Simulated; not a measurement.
Reactions of `C=C[SiH](F)Br`.

Calculated with an electronic-structure code (gas phase, PBE0-D4/def2-TZVP geometries, no zero-point term in ΔE). CBS: MP2 limit from def2 TZ/QZ plus the TZ coupled-cluster correction, frozen cores. This one scheme is used for every species, atoms too. DFT in def2-TZVPP. No spin–orbit coupling; open shells (•) take unrestricted orbitals. Spin–orbit coupling would lower the free atoms: a little for C, F, Si; clearly for Br. Bonds to Br are less sure, by a few kJ/mol each and by 10 to 20 or more in all where they break to atoms, as the def2 sets lack core-valence functions. Scalar relativity is left out up to krypton. Each species was taken in one conformer, which may not be the lowest.

```json
{"reaction": "`C=C[SiH](F)Br` + `S[SiH2]Cl` → `C=C[SiH](F)S[SiH2]Cl` + HBr", "PBE-D4 (kJ/mol)": "21", "CCSD/CBS(def2) (kJ/mol)": "31", "B2PLYP (kJ/mol)": "33", "MP2/CBS(def2) (kJ/mol)": "26", "CCSD(T)/CBS(def2) (kJ/mol)": "27"}
{"reaction": "`C=C[SiH](F)Br` + CH₃NH₂ → `CN[SiH](F)Br` + ethylene", "PBE-D4 (kJ/mol)": "-59", "CCSD/CBS(def2) (kJ/mol)": "-67", "B2PLYP (kJ/mol)": "-66", "MP2/CBS(def2) (kJ/mol)": "-67", "CCSD(T)/CBS(def2) (kJ/mol)": "-66"}
{"reaction": "`C=C[SiH](F)Br` + NH₃ → `N[SiH](F)Br` + ethylene", "PBE-D4 (kJ/mol)": "-53", "CCSD/CBS(def2) (kJ/mol)": "-62", "B2PLYP (kJ/mol)": "-63", "MP2/CBS(def2) (kJ/mol)": "-60", "CCSD(T)/CBS(def2) (kJ/mol)": "-60"}
{"reaction": "`C=C[SiH](F)Br` → `F/C(Br)=C\\[SiH3]`", "PBE-D4 (kJ/mol)": "330", "CCSD/CBS(def2) (kJ/mol)": "377", "B2PLYP (kJ/mol)": "359", "MP2/CBS(def2) (kJ/mol)": "381", "CCSD(T)/CBS(def2) (kJ/mol)": "371"}
{"reaction": "`C=C[SiH](F)Br` + HCl → `C=C[SiH](Cl)Br` + H–F", "PBE-D4 (kJ/mol)": "34", "CCSD/CBS(def2) (kJ/mol)": "42", "B2PLYP (kJ/mol)": "47", "MP2/CBS(def2) (kJ/mol)": "32", "CCSD(T)/CBS(def2) (kJ/mol)": "39"}
{"reaction": "`C=C[SiH](F)Br` + `O=CO` → `O=CO[SiH](F)Br` + ethylene", "PBE-D4 (kJ/mol)": "-64", "CCSD/CBS(def2) (kJ/mol)": "-82", "B2PLYP (kJ/mol)": "-79", "MP2/CBS(def2) (kJ/mol)": "-79", "CCSD(T)/CBS(def2) (kJ/mol)": "-80"}
{"reaction": "`C=C[SiH](F)Br` + H–F → `F[SiH](F)Br` + ethylene", "PBE-D4 (kJ/mol)": "-126", "CCSD/CBS(def2) (kJ/mol)": "-139", "B2PLYP (kJ/mol)": "-144", "MP2/CBS(def2) (kJ/mol)": "-132", "CCSD(T)/CBS(def2) (kJ/mol)": "-135"}
{"reaction": "`C=C[SiH](F)Br` + `N[SiH3]` → `N[SiH2][SiH](F)Br` + ethylene", "PBE-D4 (kJ/mol)": "4", "CCSD/CBS(def2) (kJ/mol)": "18", "B2PLYP (kJ/mol)": "20", "MP2/CBS(def2) (kJ/mol)": "24", "CCSD(T)/CBS(def2) (kJ/mol)": "18"}
{"reaction": "`C=C[SiH](F)Br` + `N[SiH2]F` → `C=C[SiH](F)N[SiH2]F` + HBr", "PBE-D4 (kJ/mol)": "30", "CCSD/CBS(def2) (kJ/mol)": "26", "B2PLYP (kJ/mol)": "27", "MP2/CBS(def2) (kJ/mol)": "31", "CCSD(T)/CBS(def2) (kJ/mol)": "25"}
{"reaction": "`C=C[SiH](F)Br` → Br• + 2 C• + F• + 4 H• + Si•", "PBE-D4 (kJ/mol)": "3558", "CCSD/CBS(def2) (kJ/mol)": "3460", "B2PLYP (kJ/mol)": "3462", "MP2/CBS(def2) (kJ/mol)": "3594", "CCSD(T)/CBS(def2) (kJ/mol)": "3513"}
```

Largest T1 diagnostic: 0.016, for `O=CO`.

Wall-clock times of runs on species here (2 to 14 atoms): PBE-D4/def2-TZVPP single point (20 runs), 0.2 to 5.5 s each on 2 to 4 threads, plus one NVIDIA H100 GPU for 2 of the runs; PBE0-D4/def2-TZVPP single point (20 runs), 0.15 to 6.5 s each on 2 to 4 threads, plus one NVIDIA H100 GPU for 2 of the runs; CCSD(T)/def2-TZVPP single point (20 runs), 0.25 s to 5.4 min each on 2 to 4 threads, plus one NVIDIA H100 GPU for 4 of the runs; PBE0-D4/def2-TZVP relaxation (20 runs), 0.65 s to 3.1 min each on 2 to 4 threads, plus one NVIDIA H100 GPU for 3 of the runs; PBE0-D4/def2-TZVP vibrational analysis (15 runs), 1.2 s to 2.6 min each on 2 to 4 threads, plus one NVIDIA H100 GPU for one of the runs. They ran on various AMD EPYC, Arm Neoverse and Intel Xeon processors (where recorded). Some hosts and some GPUs were shared, and the program was a development build.
